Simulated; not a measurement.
Pb2+, configuration [Hg]. Method: Dirac Kohn-Sham, XLYP, spin-unpolarised, spherical densities, finite nucleus; Fermi nuclear charge, rms radius 5.5012 fm; computed with a radial shooting solver on a logarithmic mesh with Libxc functionals.

X-ray form factor f0, the Fourier transform of the density (f0(0) = 80):

| sin(theta)/lambda (1/angstrom) | f0 (electrons) |
|---|---|
| 0.05 | 79.168 |
| 0.1 | 76.857 |
| 0.15 | 73.514 |
| 0.2 | 69.647 |
| 0.25 | 65.654 |
| 0.3 | 61.780 |
| 0.4 | 54.794 |
| 0.5 | 48.934 |
| 0.6 | 44.045 |
| 0.8 | 36.302 |
| 1 | 30.237 |
| 1.25 | 24.309 |
| 1.5 | 20.062 |
| 2 | 15.332 |

Time and hardware: the run behind this took 0.17 s (wall time) on one thread (processor not recorded).
